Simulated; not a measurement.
Values are calculated unless marked as measured or tabulated.
Species: the niobium ion Nb3+. Configuration: [Kr] 4d1.75 5s0.25 (fractional occupations, a model configuration).

Code: a radial shooting solver on a logarithmic mesh with Libxc functionals. Model: scalar-relativistic Kohn-Sham, LDA (Slater exchange, Perdew-Wang correlation), spin-unpolarised, spherical densities, point nucleus.

Energy parts (eV):
total: -103778.884
kinetic: 106826.016
electron-nucleus: -248918.801
Hartree: 41404.797
exchange-correlation: -3090.896

Orbitals (lengths in bohr, moments of r in powers of bohr; r(90%) holds 90 % of the orbital's charge):
orbital  occ.  eigenvalue (eV)   <1/r>     <r^2>      <r>  r(90%)
1s          2        -18814.41   42.35  0.001761  0.03613  0.0647
2s          2        -2660.623   9.514   0.02951   0.1582   0.244
2p          6        -2381.039   9.268   0.02321   0.1378   0.225
3s          2        -470.4724   3.248    0.2260   0.4440   0.657
3p          6        -379.0966   3.089    0.2321   0.4464   0.676
3d         10        -229.2501   2.855    0.2262   0.4331   0.695
4s          2         -90.0611   1.191     1.481    1.144    1.66
4p          6         -65.7234   1.058     1.838    1.268    1.87
4d       1.75         -31.5834  0.7718     3.388    1.701    2.62
5s       0.25         -26.2671  0.4731     8.538    2.764    3.94

The highest occupied level is 5s at -26.267 eV. Summed over all electrons, <r^2> = 26.36 bohr^2, which gives a Langevin (diamagnetic) susceptibility term of -20.9 x 10^-6 cm^3/mol. The density falls to 0.001 e/bohr^3 at r = 3.47 bohr.

Timing: the run behind this needed 0.15 s of wall time on one thread of Arm Neoverse N1. The host was shared with other jobs, which can slow a run.
